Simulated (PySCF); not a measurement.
# NMR data sheet: C6H14OSi

```yaml
Formula: C6H14OSi
SMILES: CC(=O)[SiH2]C(C)(C)C
Point_group_of_the_computed_structure: C1
Degrees_of_unsaturation: 1
Carbon_signals: 4
Proton_signals: 3
```

Mapped SMILES: `[CH3:1][C:2](=[O:3])[SiH2:4][C:5]([CH3:6])([CH3:7])[CH3:8]` (H(Xn): hydrogen on atom n).

Computational details: geometry: PBE0-D3(BJ)/def2-SVP, shieldings: GIAO B3LYP/pcSseg-1, in PySCF (no solvent, single conformer, no relativistic terms, fast rotation and ring inversion assumed for equivalent nuclei).

Chemical shifts δ = σref − σ; ¹H (σref 31.38) and ¹³C (σref 179.24) and ²⁹Si (σref 337.86) vs TMS; ¹⁷O (σref 334.04) vs H2O, all at this level.

| carbon | δC, type | δH (multiplicity) | HMBC from (2–3 bonds) | span of the C tensor (ppm) |
| --- | --- | --- | --- | --- |
| C1 | 40.1, CH3 | 2.35 (s) | H(Si4) | 78 |
| C2 | 244.6, C | – | H(Si4), H(C1) | 265 |
| C5 | 19.5, C | – | H(Si4), H(C6)/H(C7)/H(C8) | 9 |
| C6/C7/C8 | 28.0, CH3 | 1.07 (s) | H(Si4), H(C6)/H(C7)/H(C8) | 45 |

Other nuclei:
```
 atoms  nucleus                          environment  δ (ppm)  σ (ppm)
H(Si4)       ¹H  hydrogen on a silicon bonded to 2 C     4.01    27.38
   Si4     ²⁹Si           silicon bonded to 2 C, 2 H    -47.8    385.7
    O3      ¹⁷O                      carbonyl oxygen    840.3   -506.3
```

Carbon types of the structure: 2 × C, 4 × CH3, leaving 2 H on heteroatoms. δC 244.6: carbonyl carbon. δC 40.1: methyl carbon α to a carbonyl; the adjacent C=O deshields it moderately. δC 28.0: methyl carbon; a saturated carbon with 1 carbon neighbour and no heteroatom attached. δH 4.01: hydrogen on a silicon bonded to 2 C. δH 2.35: hydrogen on a methyl carbon α to a carbonyl; α to C=O.

Shifts are as computed. Against solution values, carbons near 30 ppm lie about +2 ppm off and those near 130 ppm about +6 ppm. Of 1309 compounds with measured shifts, 239 miss one by over three times the rms of a fit or turn the order of signals round; such compounds aren't used in these exercises. Unscaled 17O shifts of doubly bonded oxygen tend to come out too high, by tens of ppm or more. Experimental scales use liquid or dissolved standards, which lie at an offset from isolated H2O (liquid H2O: subtract about 36 ppm). No couplings were computed; multiplicities are counted from neighbouring protons, with m where these are inequivalent, close in shift, in a saturated or five-membered ring or joined by F or P, and br s for small geminal =CH2 splittings.

Cost: the B3LYP/pcSseg-1 NMR shielding run behind this (22 atoms in its input) took 77 s of wall time on one thread of Arm Neoverse N1, with a peak memory of 1.1 GiB. The host was shared with other jobs, which can slow a run.
